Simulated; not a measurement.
Problem. Charge is removed step by step from the 5p3/2 level of neutral samarium, starting from [Kr] 4d10 4f6 5s2 5p(1/2: 2, 3/2: 4) 6s2. Code: a radial shooting solver on a logarithmic mesh with Libxc functionals. Model: Dirac Kohn-Sham, PBE, spin-unpolarised, spherical densities, point nucleus; open shells fill j = l - 1/2 first. At the starting occupation the eigenvalue is -22.119 eV. Estimate the energy to remove one whole electron from this level, the eigenvalue at the end, and how far E(n) bends from a straight line.

Solution. Delta-SCF 27.020 eV; final eigenvalue -32.192 eV; the deviation from the straight line is -1.262 eV at 0.5 electron removed, the largest on the grid computed. Slater's transition state (half an electron removed) gives 26.953 eV. Integrating minus the eigenvalue over the occupation (Janak's theorem) gives 27.020 eV. The mean slope of the eigenvalue, de/dn, is 10.1 eV per electron.

Cost: 9 timed runs behind this took 0.22 to 0.23 s of wall time each (median 0.23 s), on one thread (processor not recorded).
